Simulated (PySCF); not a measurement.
Intended: BrCs, charge -1, doublet, at the geometry of the source list (a state made from the parent by changing its charge; the spin is typed, not shown lowest) (core potentials on Cs) (in this run its highest filled SCF level lies above zero, so its values depend strongly on the basis, on diffuse functions most of all), BHANDHLYP/def2-SVP (PySCF).

Here is a job for PySCF.
```python
from pyscf import gto, scf, dft

mol = gto.Mole()
mol.atom = '''
    Cs   -1.00420000   -0.73990000   -0.87090000
    Br    1.00420000    0.73990000    0.87090000
'''
mol.basis = 'def2-svp'
mol.ecp = {'Cs': 'def2-svp'}
mol.charge = -1
mol.spin = 1
mol.verbose = 3
mol.build()

mf = dft.UKS(mol)
mf.xc = '0.5*HF + 0.5*B88 + LYP'
mf.kernel()
```

The log (banner, timings and long lists left out):

```
Traceback (most recent call last):
  File "input.py", line 17, in <module>
  File "<string>", line 2, in kernel
  File "site-packages/pyscf/scf/hf.py", line 2089, in scf
  File "site-packages/pyscf/dft/uks.py", line 184, in dump_flags
  File "site-packages/pyscf/dft/rks.py", line 371, in dump_flags
  File "site-packages/pyscf/dft/rks.py", line 403, in do_nlc
  File "site-packages/pyscf/dft/libxc.py", line 364, in is_nlc
  File "site-packages/pyscf/dft/libxc.py", line 1435, in _get_xc
  File "site-packages/pyscf/dft/libxc.py", line 1426, in _get_system_xc
  File "site-packages/pyscf/dft/libxc.py", line 1279, in __init__
  File "site-packages/pyscf/dft/libxc.py", line 686, in parse_xc
  File "site-packages/pyscf/dft/libxc.py", line 637, in parse_token
KeyError: "LibXCFunctional: name 'LYP' not found."
```

**Question.** Why isn't this the intended calculation, and what should change?

**Answer.** The text has no comma between exchange and correlation. The run stops with an error: `KeyError: "LibXCFunctional: name 'LYP' not found."`. Mend: '0.5*HF + 0.5*B88, LYP'.
```diff
 mf = dft.UKS(mol)
-mf.xc = '0.5*HF + 0.5*B88 + LYP'
+mf.xc = 'bhandhlyp'
 mf.kernel()
```
The mended run converges to -2594.02905 Eh.
